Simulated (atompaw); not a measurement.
## Pseudopotential generation for molybdenum (Mo): PAW (atompaw), PBE, scalar-relativistic.

* Element: molybdenum (Mo)
* Generator: atompaw 4.2.0.5
* Type: PAW
* Functional: PBE
* Relativity: scalar-relativistic
* Frozen core: [Ar] 3d10 4s2
* Valence charge: 12
* Reference configuration: 4p6 4d5 5s1 5p0
* Partial waves: 5s (bound): rc 3.00 bohr; 5s channel at 4.3 Ry: rc 3.00 bohr; 4p (bound): rc 2.10 bohr; 5p (bound, empty): rc 2.30 bohr; 4d (bound): rc 1.45 bohr; 4d channel at 1.6 Ry: rc 1.45 bohr; 4f channel at 0.15 Ry: rc 3.00 bohr; 4f channel at 0.8 Ry: rc 3.00 bohr
* Local potential: troulliermartins scheme with l = 4 at 0.5 Ry, radius 2.05 bohr
* Core correction: smooth core density matched at 2.15 bohr
* Augmentation charge: sinc compensation charge, radius 2.30 bohr; PAW radius 3.00 bohr; waves and projectors: modrrkj vanderbiltortho

All-electron outer shells of the reference configuration (PBE, scalar-relativistic, ld1.x):

```csv
shell,level (eV),outermost node (bohr),outermost maximum (bohr)
3d,-220.98,–,0.32
4s,-64.35,0.51,0.99
4p,-38.49,0.52,1.08
5s,-4.09,1.34,2.93
4d,-3.75,0.53,1.38
5p,-1.04,1.54,4.11
```

(1) Does the generator finish with these settings?

Answers

(1) No. atompaw 4.2.0.5 stopped with "atompaw: The overlap operator has at least one negative eigenvalue!": the overlap operator built from these waves and projectors is not positive definite.

The atompaw run behind this lasted 3.3 s of wall time on one thread (processor not recorded).
